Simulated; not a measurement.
Consider the ligand exchange at a B–C bond: `BC(=C)CI` + `C[NH][ZnH]` → `B[N](C)[ZnH]` + `C=CCI`.

Program: an electronic-structure code. Geometries: PBE0-D4/def2-TZVP. ΔE: electronic, gas phase. CBS: MP2 limit from def2 TZ/QZ plus the TZ coupled-cluster correction, frozen cores. DFT in def2-TZVPP. def2 core potentials past Kr. For I outer-core shells are correlated without core-valence functions, which leaves a few kJ/mol of doubt a bond. Scalar relativity is left out up to krypton. Each species was taken in one conformer, which may not be the lowest.

```csv
level,ΔE (kcal/mol)
r2SCAN-D4,-34.4
PBE0-D4,-33.8
PBE0,-34.1
HF/def2-TZVPP,-32.7
SCS-MP2/def2-TZVPP,-33.8
CCSD/def2-TZVPP,-34.2
HF/def2-QZVPP,-32.7
HF/CBS(def2),-32.6
```

Question: What does CCSD(T)/CBS give? (Estimate.)

Answer: the program gave: -33.5 kcal/mol. The listed levels differ from it by -0.9, -0.3, -0.6, 0.8, -0.3, -0.7, 0.8, 0.9 kcal/mol.

Largest T1 diagnostic among the species: 0.016.

In def2-TZVPP, CCSD(T) changes the Hartree–Fock value by −1.8 kcal/mol (the triples alone add −0.3 kcal/mol) and MP2 by −1.2 kcal/mol.

Wall-clock times of runs on species here: CCSD(T)/def2-TZVPP single point (2 runs), 69 s to 3.9 min each. They ran on 2 to 4 threads of AMD EPYC 7R13 or Arm Neoverse V2, plus one NVIDIA H100 GPU for one of the runs. Shared hosts and GPUs; development build.
